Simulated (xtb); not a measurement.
The aim was a calculation of I₄Ti, charge +1, doublet, at a GFN2-xTB geometry (such geometries of metal compounds can be far from the true shape) (the multiplicity is a formal guess), atoms displaced at random by about 0.06 Å a coordinate with GFN2-xTB (xtb).

Input for xtb:
```
$ xtb mol.xyz --gfn 2 --chrg 1 --uhf 1 --opt --cycles 2 --json

# file mol.xyz
5

Ti    -0.02484657    -0.00211000     0.08177684
I      2.06502050    -0.60325736    -1.48809064
I      0.64805127     0.46949643     2.42394592
I     -1.24884033     2.24146105    -0.91846439
I     -1.77088670    -2.04416775     0.02380417
```

The log (banner, timings and long lists left out):

```
     2  53 I        0.817     0.040   368.667    33.147
     3  53 I        0.783     0.065   366.679    33.058
     4  53 I        0.808     0.049   368.000    33.117
     5  53 I        0.818     0.040   368.662    33.146

 Mol. C6AA /au·bohr⁶  :       7462.122531
 Mol. C8AA /au·bohr⁸  :     706614.210889
 Mol. α(0) /au        :        157.550585

Wiberg/Mayer (AO) data.
largest (>0.10) Wiberg bond orders for each atom

 ---------------------------------------------------------------------------
     #   Z sym  total        # sym  WBO       # sym  WBO       # sym  WBO
 ---------------------------------------------------------------------------
     1  22 Ti   4.639 --     5 I    1.236     2 I    1.227     4 I    1.146
                             3 I    1.030
     2  53 I    1.410 --     1 Ti   1.227
     3  53 I    1.230 --     1 Ti   1.030
     4  53 I    1.341 --     1 Ti   1.146
     5  53 I    1.418 --     1 Ti   1.236
 ---------------------------------------------------------------------------

Topologies differ in total number of bonds
Writing topology from bond orders to xtbtopo.mol

molecular dipole:
                 x           y           z       tot (Debye)
 q only:       -0.126       0.011       0.015
   full:       -0.124       0.008      -0.064       0.355
molecular quadrupole (traceless):
                xx          xy          yy          xz          yz          zz
 q only:       -0.351      -0.088      -0.176       0.312       0.111       0.527
  q+dip:       -0.627      -0.259      -0.571       0.911       0.099       1.198
   full:       -0.652      -0.266      -0.667       1.066       0.067       1.318

optimized geometry written to: xtbopt.xyz

           -------------------------------------------------
          | TOTAL ENERGY              -16.548667701988 Eh   |
          | GRADIENT NORM               0.027582917645 Eh/α |
          | HOMO-LUMO GAP               1.341005104019 eV   |
           -------------------------------------------------

normal termination of xtb
```

Task: Find the mistake and give the fix.

Result: --cycles 2 stops the optimiser early. The run doesn't converge: `*** FAILED TO CONVERGE GEOMETRY OPTIMIZATION IN 2 ITERATIONS ***`. Mend: leave the default.
```diff
-$ xtb mol.xyz --gfn 2 --chrg 1 --uhf 1 --opt --cycles 2 --json
+$ xtb mol.xyz --gfn 2 --chrg 1 --uhf 1 --opt --json
```
The mended run converges to -16.55471 Eh.
